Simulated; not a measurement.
Removal energies from the californium ion Cf12+, [Hg] 5f4 6p2, by Delta-SCF beside the eigenvalue of the level emptied. Calculated with a radial shooting solver on a logarithmic mesh with Libxc functionals: scalar-relativistic Kohn-Sham, r2SCAN, spin-polarised, spherical densities, finite nucleus; meta-GGA in the generalised Kohn-Sham scheme; Fermi nuclear charge, rms radius of each element as measured or else 0.836 A^(1/3) + 0.57 fm. Open shells are filled with parallel spins first.

| removed from | final configuration | Delta-SCF (eV) | -eigenvalue (eV) |
|---|---|---|---|
| 6p | [Hg] 5f4 6p1 | 204.99 | 197.20 |
| 5f | [Hg] 5f3 6p2 | 211.18 | 199.78 |
| 6s | [Xe] 4f14 5d10 5f4 6s1 6p2 | 243.00 | 235.07 |
| 5d | [Xe] 4f14 5d9 5f4 6s2 6p2 | 342.74 | 330.11 |

Run times: 5 timed runs behind this took 0.58 to 0.62 s of wall time each (median 0.62 s), on one thread (processor not recorded).
